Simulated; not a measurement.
Values are calculated unless marked as measured or tabulated.
Species: Bk. Configuration: [Rn] 5f9 7s2.

Level of theory: scalar-relativistic Kohn-Sham, PBE, spin-polarised, spherical densities, finite nucleus; open shells are filled with parallel spins first (spin-orbit coupling, left out, can overturn this in heavy ions); Fermi nuclear charge, rms radius 5.82 fm (estimated from 0.836 A^(1/3) + 0.57 fm); hard spherical wall at 1.5 bohr (a radial shooting solver on a logarithmic mesh with Libxc functionals).

Energy parts (eV):
| part | energy |
|---|---|
| total | -869424.62 |
| kinetic | 1057998.62 |
| electron-nucleus | -2252900.41 |
| Hartree | 340026.41 |
| exchange-correlation | -14549.24 |

Orbitals (lengths in bohr, moments of r in powers of bohr; r(max) is where P^2 peaks):
orbital,occ.,eigenvalue (eV),<r^2>,r(max),<r^4>
1s down,1,-131818.6,0.0002248,0.007361,1.471e-07
1s up,1,-131818.6,0.0002248,0.007361,1.471e-07
2s up,1,-24976.75,0.003333,0.04444,0.00001961
2s down,1,-24976.72,0.003333,0.04444,0.00001961
2p up,3,-20310.05,0.003070,0.03858,0.00001888
2p down,3,-20310.02,0.003070,0.03858,0.00001888
3s up,1,-6250.223,0.02138,0.1263,0.0006909
3s down,1,-6249.252,0.02138,0.1263,0.0006908
3p up,3,-4970.998,0.02344,0.1304,0.0008600
3p down,3,-4969.970,0.02344,0.1304,0.0008598
3d up,5,-3946.418,0.01962,0.1069,0.0006701
3d down,5,-3945.609,0.01962,0.1069,0.0006698
4s up,1,-1491.361,0.09813,0.2808,0.01377
4s down,1,-1490.710,0.09815,0.2808,0.01377
4p up,3,-1076.356,0.1166,0.3029,0.01982
4p down,3,-1075.828,0.1166,0.3030,0.01981
4d up,5,-688.0460,0.1274,0.3060,0.02497
4d down,5,-687.4683,0.1273,0.3061,0.02493
4f up,7,-286.3079,0.1252,0.2641,0.02801
4f down,7,-285.3815,0.1251,0.2642,0.02789
5s up,1,-212.0007,0.4306,0.5850,0.2577
5s down,1,-209.2739,0.4288,0.5839,0.2558
5p up,3,-88.5968,0.5502,0.6606,0.4123
5p down,3,-85.2200,0.5485,0.6591,0.4102
5d up,5,36.4108,0.6835,0.7532,0.6158
5d down,5,40.1416,0.6825,0.7514,0.6148
6s up,1,140.3134,0.9888,1.072,1.221
6s down,1,143.3299,0.9910,1.072,1.225
5f up,7,164.7453,0.8176,0.8858,0.8487
5f down,2,168.5682,0.8178,0.8857,0.8498
6p up,3,217.8258,0.9920,1.124,1.275
6p down,3,220.5146,0.9940,1.124,1.279
6d up,0,316.0155,0.9523,1.164,1.245
6d down,0,318.5120,0.9534,1.164,1.248
6f up,0,430.7667,0.8744,1.195,1.135
6f down,0,433.2058,0.8741,1.195,1.135
7s up,1,556.0173,0.9455,1.259,1.275
7s down,1,558.6394,0.9451,1.259,1.274
7p up,0,658.1046,0.9264,1.275,1.248
7p down,0,660.7008,0.9261,1.275,1.247

The highest occupied level is 7s down at 558.64 eV. The configuration is held as typed, so some empty levels lie below it. The electron density at the nucleus is 1.057e+07 e/bohr^3 (large components only). Spin moment in Bohr magnetons: 5. The density falls to 0.001 e/bohr^3 at r = 1.49 bohr. Summed over all electrons, <r^2> = 32.50 bohr^2, which gives a Langevin (diamagnetic) susceptibility term of -25.7 x 10^-6 cm^3/mol. The spin density at the nucleus is -51.38 e/bohr^3 (1s 0.14, 2s -4.24, 3s -30.30, 4s 29.80, 5s -88.80, 6s 39.54, 7s 2.48). The pressure on the wall is 292000 GPa.

Cost: the run behind this took 0.32 s (wall time) on one thread (processor not recorded).
